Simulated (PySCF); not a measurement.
## Peak assignment

Molfile (atoms numbered from 1):
```
C7H7FO2
     RDKit          3D

 17 17  0  0  0  0  0  0  0  0999 V2000
    2.9464   -0.4298    0.2479 C   0  0  0  0  0  0  0  0  0  0  0  0
    1.7014   -0.8112    0.0399 C   0  0  0  0  0  0  0  0  0  0  0  0
    0.7666   -0.1558   -0.9347 C   0  0  0  0  0  0  0  0  0  0  0  0
   -0.4213    0.3998   -0.2180 C   0  0  0  0  0  0  0  0  0  0  0  0
   -0.5256    1.5623    0.4835 C   0  0  0  0  0  0  0  0  0  0  0  0
   -1.7558    1.7060    1.0227 O   0  0  0  0  0  0  0  0  0  0  0  0
   -2.4427    0.6125    0.6611 C   0  0  0  0  0  0  0  0  0  0  0  0
   -3.7116    0.5096    1.0751 F   0  0  0  0  0  0  0  0  0  0  0  0
   -1.6970   -0.2368   -0.0974 C   0  0  0  0  0  0  0  0  0  0  0  0
   -2.0361   -1.4266   -0.6516 O   0  0  0  0  0  0  0  0  0  0  0  0
    3.5851   -0.9270    0.9577 H   0  0  0  0  0  0  0  0  0  0  0  0
    3.3847    0.3940   -0.2915 H   0  0  0  0  0  0  0  0  0  0  0  0
    1.2777   -1.6385    0.5926 H   0  0  0  0  0  0  0  0  0  0  0  0
    0.4111   -0.9011   -1.6493 H   0  0  0  0  0  0  0  0  0  0  0  0
    1.2840    0.6410   -1.4701 H   0  0  0  0  0  0  0  0  0  0  0  0
    0.1803    2.3463    0.6644 H   0  0  0  0  0  0  0  0  0  0  0  0
   -2.9542   -1.6328   -0.4423 H   0  0  0  0  0  0  0  0  0  0  0  0
  1  2  2  0
  2  3  1  0
  3  4  1  0
  4  5  2  0
  5  6  1  0
  6  7  1  0
  7  8  1  0
  7  9  2  0
  9 10  1  0
  9  4  1  0
  1 11  1  0
  1 12  1  0
  2 13  1  0
  3 14  1  0
  3 15  1  0
  5 16  1  0
 10 17  1  0
M  END
```

One averaged value for each set of equivalent atoms, single conformer, non-relativistic, no solvent model. σ from GIAO-PBE0/pcSseg-1; structure optimised with GFN2-xTB; PySCF.

δ = σ(ref) − σ, references computed at the same level: TMS for 13C (σ = 186.93 ppm), 1H (σ = 31.72 ppm).

Q: Assign these signals to the numbered atoms. 13C{1H} NMR (computed): δ 154.8 (C), 148.2 (CH), 131.8 (CH), 125.6 (C), 125.2 (C), 118.7 (CH2), 31.8 (CH2).

A: 
| δ (ppm) | atoms | environment | reason |
| --- | --- | --- | --- |
| 154.8 | C7 | aromatic carbon bearing fluorine | σ withdrawal by the attached heteroatom moves it downfield of the ring CH carbons |
| 148.2 | C2 | alkene CH | an sp2 carbon of a C=C bond |
| 131.8 | C5 | aromatic CH next to the ring oxygen | – |
| 125.6 | C4 | substituted aromatic carbon | – |
| 125.2 | C9 | aromatic carbon bearing oxygen | – |
| 118.7 | C1 | terminal =CH2 carbon | as expected for a trigonal carbon in a double bond |
| 31.8 | C3 | sp3 CH2 on an aromatic ring | aliphatic region, no heteroatom directly attached |

C4 and C9 lie closer than the usual error of such a calculation, so a measured spectrum could show them in the other order.

Q: Assign these signals to the numbered atoms. 1H NMR (600 MHz, computed): δ 6.70 (m, 1H), 6.27 (m, 1H), 5.37 (m, 1H), 5.18 (m, 1H), 3.45 (br s, 1H), 3.30 (d, 2H).

A: 
6.70 → H16, hydrogen on an aromatic CH next to the ring oxygen: the ring current deshields protons in the ring plane
6.27 → H13, hydrogen on an alkene CH: olefinic region
5.37 → H12, hydrogen on a terminal =CH2 carbon: attached to an sp2 carbon and in the plane of the double bond
5.18 → H11, hydrogen on a terminal =CH2 carbon
3.45 → H17, hydrogen on a phenol-type oxygen: labile proton, position sensitive to the medium
3.30 → H14/H15, hydrogen on an sp3 CH2 on an aromatic ring

OH and NH positions are those of a molecule without intermolecular hydrogen bonds; in solution they move with solvent, concentration and temperature, and exchange usually removes their couplings. Splittings by 19F in the carbon and heteronuclear signals aren't shown, as no couplings were computed. Shifts are as computed. Against solution values, carbons near 30 ppm lie about +3 ppm off and those near 130 ppm about +5 ppm. Of 1211 compounds with measured shifts, 218 miss one by over three times the rms of a fit or turn the order of signals round; such compounds aren't used in these exercises. No couplings were computed; multiplicities are counted from neighbouring protons, with m where these are inequivalent, close in shift, in a saturated or five-membered ring or joined by F or P, and br s for small geminal =CH2 splittings.

The PBE0/pcSseg-1 NMR shielding run behind this (17 atoms in its input) took 36 s (wall time) on one thread (processor not recorded).
